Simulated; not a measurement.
Results at the PBE0-D4/def2-TZVP geometry: LUMO energy (ωB97M-V/def2-TZVPP) 1.03 eV; LUMO energy (PBE0/def2-TZVPP) -0.71 eV; LUMO energy (B3LYP/def2-TZVPP) -0.96 eV.

Each molecule was computed in one conformer, which needn't be the lowest.

Task: Which molecule gave them?
A. `C[N]([AlH2])[AlH2]`
B. `C=C(F)[SiH3]`
C. `C=C1BC1F`
D. `C[Te]C(C)=N`

Result: D. The others give `C[N]([AlH2])[AlH2]`: 0.54, -1.06, -1.27; `C=C(F)[SiH3]`: 1.70, -0.42, -0.64; `C=C1BC1F`: -0.49, -2.54, -2.73.

B3LYP here is the variant with VWN-RPA as its local correlation; programs differ in this.

Wall times of runs on species here: PBE0-D4/def2-TZVP vibrational analysis (3 runs), 55 s to 3.5 min each. They ran on 2 threads of various AMD EPYC and Arm Neoverse processors. Shared hosts; development build.
